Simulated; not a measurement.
Nudged elastic band run: C2H4BN

input.yaml

```yaml
crystal:
  periodic: [false, false, false]
  atoms:
    - { symbol: B, position_ang: [-0.711775, 1.240056, -0.486506] }
    - { symbol: "N", position_ang: [0.185931, 0.163808, -0.586763] }
    - { symbol: C, position_ang: [0.426977, -0.776746, 0.340516] }
    - { symbol: C, position_ang: [0.657362, -1.638605, 1.171882] }
    - { symbol: H, position_ang: [-0.790358, 1.992805, -1.439154] }
    - { symbol: H, position_ang: [-1.357622, 1.363799, 0.535376] }
    - { symbol: H, position_ang: [0.734348, 0.055128, -1.451767] }
    - { symbol: H, position_ang: [0.855146, -2.400255, 1.916417] }
basis:
  gaussian: { orbitals: def2-SVP }
hamiltonian:
  xc: lda
neb:
  order_check: false
  images: 8
  f_tol: 0.05
  max_iterations: 60
  climbing: false
  final_atoms:
    - { symbol: B, position_ang: [-0.71154518, 1.23968749, -0.48596551] }
    - { symbol: "N", position_ang: [0.18587337, 0.16344637, -0.58756922] }
    - { symbol: C, position_ang: [0.42728463, -0.77685445, 0.33974692] }
    - { symbol: C, position_ang: [0.65735698, -1.63811378, 1.17178937] }
    - { symbol: H, position_ang: [-1.35499781, 1.36394213, 0.53732822] }
    - { symbol: H, position_ang: [-0.79190106, 1.99148236, -1.43921633] }
    - { symbol: H, position_ang: [0.73294168, 0.05519713, -1.45348302] }
    - { symbol: H, position_ang: [0.85499638, -2.39879727, 1.91737056] }
  initial_path:
    images:
      - { positions_ang: [[-0.711775, 1.240056, -0.486506], [0.185931, 0.163808, -0.586763], [0.426977, -0.776746, 0.340516], [0.657362, -1.638605, 1.171882], [-0.790358, 1.992805, -1.439154], [-1.357622, 1.363799, 0.535376], [0.734348, 0.055128, -1.451767], [0.855146, -2.400255, 1.916417]] }
      - { positions_ang: [[-0.71824278, 1.23057151, -0.48810596], [0.21892068, 0.19814138, -0.55756521], [0.43152166, -0.7730625, 0.3397155], [0.63196932, -1.6582525, 1.1422585], [-0.97358207, 1.76361823, -1.39419157], [-1.22043942, 1.53459845, 0.46283166], [0.82491288, 0.1418957, -1.36340886], [0.80494872, -2.43752027, 1.85846695]] }
      - { positions_ang: [[-0.72471055, 1.22108703, -0.48970592], [0.25191036, 0.23247476, -0.52836743], [0.43606632, -0.76937899, 0.33891501], [0.60657665, -1.67790001, 1.11263499], [-1.15680615, 1.53443146, -1.34922915], [-1.08325683, 1.7053979, 0.39028731], [0.91547777, 0.2286634, -1.27505072], [0.75475143, -2.47478554, 1.8005169]] }
      - { positions_ang: [[-0.73117833, 1.21160254, -0.49130587], [0.28490004, 0.26680813, -0.49916964], [0.44061099, -0.76569549, 0.33811451], [0.58118397, -1.69754751, 1.08301149], [-1.34003022, 1.3052447, -1.30426672], [-0.94607425, 1.87619734, 0.31774297], [1.00604265, 0.31543109, -1.18669258], [0.70455415, -2.51205081, 1.74256686]] }
      - { positions_ang: [[-0.7376461, 1.20211806, -0.49290583], [0.31788972, 0.30114151, -0.46997186], [0.44515565, -0.76201199, 0.33731401], [0.5557913, -1.71719502, 1.05338798], [-1.52325429, 1.07605793, -1.2593043], [-0.80889167, 2.04699679, 0.24519863], [1.09660754, 0.40219879, -1.09833444], [0.65435686, -2.54931607, 1.68461681]] }
      - { positions_ang: [[-0.73762056, 1.20207711, -0.49284578], [0.31788332, 0.30110133, -0.47006144], [0.44518983, -0.76202404, 0.33722856], [0.55579074, -1.71714044, 1.05337769], [-1.58599205, 1.00618428, -1.03969516], [-0.74603379, 2.11673939, 0.02579948], [1.09645128, 0.40220647, -1.09852511], [0.65434024, -2.5491541, 1.68472276]] }
      - { positions_ang: [[-0.73110172, 1.21147971, -0.49112571], [0.28488083, 0.26668759, -0.49943838], [0.44071353, -0.76573164, 0.33785815], [0.5811823, -1.69738377, 1.08298061], [-1.52824349, 1.09562374, -0.64543932], [-0.7575006, 2.08542513, -0.34045447], [1.00557388, 0.31545414, -1.18726459], [0.70450427, -2.5115649, 1.74288471]] }
      - { positions_ang: [[-0.72458287, 1.2208823, -0.48940564], [0.25187835, 0.23227385, -0.52881533], [0.43623723, -0.76943924, 0.33848774], [0.60657386, -1.67762711, 1.11258353], [-1.47049493, 1.18506321, -0.25118347], [-0.76896742, 2.05411088, -0.70670842], [0.91469648, 0.2287018, -1.27600407], [0.75466831, -2.47397569, 1.80104666]] }
      - { positions_ang: [[-0.71806402, 1.2302849, -0.48768557], [0.21887586, 0.19786011, -0.55819227], [0.43176093, -0.77314684, 0.33911733], [0.63196542, -1.65787044, 1.14218645], [-1.41274637, 1.27450267, 0.14307238], [-0.78043424, 2.02279662, -1.07296238], [0.82381908, 0.14194947, -1.36474355], [0.80483234, -2.43638648, 1.85920861]] }
      - { positions_ang: [[-0.71154518, 1.23968749, -0.48596551], [0.18587337, 0.16344637, -0.58756922], [0.42728463, -0.77685445, 0.33974692], [0.65735698, -1.63811378, 1.17178937], [-1.35499781, 1.36394213, 0.53732822], [-0.79190106, 1.99148236, -1.43921633], [0.73294168, 0.05519713, -1.45348302], [0.85499638, -2.39879727, 1.91737056]] }
```

Command:

```bash
$ dft run input.yaml --threads 1 --pin off --max-ram 2048MiB --backend cpu --events-out ev --progress --plain --runs-dir out
```

Output, in part (warnings, iteration lines, the closing report on the highest movable image, with atoms numbered from 0):

```
NEB end point (image 0): max|allowed force component| = 4.128e-3 eV/Å (the criterion of neb.relax_end_points is 1.000e-2)
NEB end point (image 9): max|allowed force component| = 4.787e-3 eV/Å (the criterion of neb.relax_end_points is 1.000e-2)
NEB iter   1: max|band force component| = 3.086e1 eV/Å  barrier→ = 8.4089 eV  barrier← = 8.4089 eV  Δτ_max = 0.1973 Å  (257 SCF iters)
NEB iter   2: max|band force component| = 7.816e0 eV/Å  barrier→ = 2.6903 eV  barrier← = 2.6903 eV  Δτ_max = 0.1872 Å  (269 SCF iters)
NEB iter   3: max|band force component| = 4.037e0 eV/Å  barrier→ = 1.4979 eV  barrier← = 1.4979 eV  Δτ_max = 0.1903 Å  (237 SCF iters)
NEB iter   4: max|band force component| = 1.269e0 eV/Å  barrier→ = 1.3549 eV  barrier← = 1.3549 eV  Δτ_max = 0.0884 Å  (235 SCF iters)
NEB iter   5: max|band force component| = 5.034e-1 eV/Å  barrier→ = 1.3508 eV  barrier← = 1.3508 eV  Δτ_max = 0.0533 Å  (236 SCF iters)
NEB iter   6: max|band force component| = 2.875e-1 eV/Å  barrier→ = 1.3322 eV  barrier← = 1.3322 eV  Δτ_max = 0.1513 Å  (237 SCF iters)
NEB iter   7: max|band force component| = 3.319e-1 eV/Å  barrier→ = 1.3130 eV  barrier← = 1.3130 eV  Δτ_max = 0.0752 Å  (231 SCF iters)
NEB iter   8: max|band force component| = 2.700e-1 eV/Å  barrier→ = 1.2961 eV  barrier← = 1.2961 eV  Δτ_max = 0.0751 Å  (235 SCF iters)
NEB iter   9: max|band force component| = 9.370e-2 eV/Å  barrier→ = 1.2772 eV  barrier← = 1.2772 eV  Δτ_max = 0.1261 Å  (237 SCF iters)
NEB iter  10: max|band force component| = 9.572e-2 eV/Å  barrier→ = 1.2548 eV  barrier← = 1.2548 eV  Δτ_max = 0.0632 Å  (232 SCF iters)
NEB iter  11: max|band force component| = 9.130e-2 eV/Å  barrier→ = 1.2415 eV  barrier← = 1.2415 eV  Δτ_max = 0.0631 Å  (236 SCF iters)
NEB iter  12: max|band force component| = 1.605e-1 eV/Å  barrier→ = 1.2323 eV  barrier← = 1.2323 eV  Δτ_max = 0.0315 Å  (236 SCF iters)
NEB iter  13: max|band force component| = 8.116e-2 eV/Å  barrier→ = 1.2273 eV  barrier← = 1.2273 eV  Δτ_max = 0.0315 Å  (238 SCF iters)
NEB iter  14: max|band force component| = 4.133e-2 eV/Å  barrier→ = 1.2228 eV  barrier← = 1.2228 eV  Δτ_max = 0.0000 Å  (460 SCF iters)
Total energy: -4259.51322338 eV, -156.5342237574 hartree
Atom 0 at    -0.664580     0.939984    -0.349518 Å, force    -0.014257    -0.010393    -0.006136 eV/Å
Atom 1 at     0.542762     0.291009    -0.885203 Å, force    -0.144094    -0.174863    -0.156292 eV/Å
Atom 2 at     0.529869    -0.638117     0.062467 Å, force    -0.032767    -0.086937    -0.111388 eV/Å
Atom 3 at     0.337731    -1.421844     0.994154 Å, force    -0.004012     0.007957    -0.004801 eV/Å
Atom 4 at    -1.728793     0.512936    -0.762251 Å, force    -0.072571    -0.094311     0.178779 eV/Å
Atom 5 at    -0.609559     1.848846     0.466964 Å, force     0.111234     0.109852    -0.138182 eV/Å
Atom 6 at     1.413831     0.635600    -1.290356 Å, force     0.173105     0.224000     0.246734 eV/Å
Atom 7 at     0.178749    -2.168424     1.763745 Å, force    -0.016638     0.024694    -0.008715 eV/Å
Dipole moment:     0.296025     0.036649    -0.074923 e Å
```

The forces met the threshold. No image climbed, so the highest image needn't sit at the top of the path.

Final band (atoms are numbered from 1 in the order of the input):

| image | path coordinate (Å) | energy (kcal/mol) | dihedral H5–B1–N2–C3 (°) |
| --- | --- | --- | --- |
| 0 | 0.00 | 0.0 | 180 |
| 1 | 0.61 | 2.8 | -160 |
| 2 | 1.23 | 10.9 | -136 |
| 3 | 1.84 | 21.1 | -112 |
| 4 | 2.45 | 28.2 | -92 |
| 5 | 3.07 | 28.2 | -88 |
| 6 | 3.68 | 21.1 | -64 |
| 7 | 4.29 | 10.9 | -39 |
| 8 | 4.91 | 2.8 | -18 |
| 9 | 5.52 | 0.0 | 0 |

The run took 2.1 min on 1 thread of Arm Neoverse V1, on a shared host, peak memory 0.24 GiB.
